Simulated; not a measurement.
The numbers below are computed, except where a source is named.
Ionisation of the americium ion Am3+, [Rn] 5f6, to [Rn] 5f5 as the strength of local exchange is varied. Code: a radial shooting solver on a logarithmic mesh with Libxc functionals. Model: scalar-relativistic Kohn-Sham, Slater X-alpha exchange (alpha = 2/3 is LDA exchange), no correlation, spin-polarised, spherical densities, finite nucleus; open shells are filled with parallel spins first (spin-orbit coupling, left out, can overturn this in heavy ions); Fermi nuclear charge, rms radius 5.9048 fm.

alpha  E(Am3+) (hartree)  exchange (hartree)  IE (eV)  -e of the level emptied (eV)  <r> of it (bohr)
0.557        -30261.2504           -395.5635   34.035                   26.841 (5f)             1.271
0.567        -30268.4138           -402.7632   34.303                   27.089 (5f)             1.268
0.578        -30276.2954           -410.6869   34.599                   27.363 (5f)             1.265
0.637        -30318.6060           -453.2578   36.209                   28.861 (5f)             1.247
0.667        -30340.1431           -474.9498   37.044                   29.640 (5f)             1.238
0.687        -30354.5099           -489.4283   37.605                   30.165 (5f)             1.232
0.946        -30541.1892           -678.1617   45.268                   37.393 (5f)             1.166
0.954        -30546.9739           -684.0278   45.516                   37.628 (5f)             1.164

NIST Atomic Spectra Database: 36.8 +/- 0.4 eV (semi-empirical). The Delta-SCF value meets it near alpha = 0.66. Open shells are spherical and high-spin; term and fine-structure splittings are not resolved. Spin-orbit splitting is averaged out at the scalar-relativistic level.

Time and hardware: 16 timed runs behind this needed 0.32 to 0.36 s of wall time each (median 0.34 s), on one thread (processor not recorded).
